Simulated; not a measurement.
The numbers below are computed, except where a source is named.
Species: Md3+. Configuration: [Rn] 5f10.75 7s1.25 (fractional occupations, a model configuration). Code: a radial shooting solver on a logarithmic mesh with Libxc functionals. Model: Dirac Kohn-Sham, BLYP, spin-unpolarised, spherical densities, point nucleus; open shells are shared between the two j in proportion to 2j + 1.

Unscreened Slater integrals over Kohn-Sham orbitals (cm^-1). Large and small components are both included.

F0(7s1/2,7s1/2): 70795
F0(7s1/2,5f7/2): 88895
G3(7s1/2,5f7/2): 5386.4
F0(7s1/2,5f5/2): 89123
G3(7s1/2,5f5/2): 5156.0
F0(7s1/2,6p3/2): 84206
G1(7s1/2,6p3/2): 12239
F0(5f7/2,5f7/2): 197010
F2(5f7/2,5f7/2): 98404
F4(5f7/2,5f7/2): 64538
F6(5f7/2,5f7/2): 47504
F0(5f7/2,5f5/2): 199550
F2(5f7/2,5f5/2): 99701
F4(5f7/2,5f5/2): 65419
G2(5f7/2,5f5/2): 99519
G4(5f7/2,5f5/2): 65321
G6(5f7/2,5f5/2): 48099
F0(5f7/2,6p3/2): 146720
F2(5f7/2,6p3/2): 61521
G2(5f7/2,6p3/2): 35728
G4(5f7/2,6p3/2): 27104
F0(5f5/2,5f5/2): 202190
F2(5f5/2,5f5/2): 101130
F4(5f5/2,5f5/2): 66413
F0(5f5/2,6p3/2): 147620
F2(5f5/2,6p3/2): 60753
G2(5f5/2,6p3/2): 33920
G4(5f5/2,6p3/2): 25946
F0(6p3/2,6p3/2): 126990
F2(6p3/2,6p3/2): 69689

Time and hardware: the calculation behind this took 0.24 s on one thread (processor not recorded).
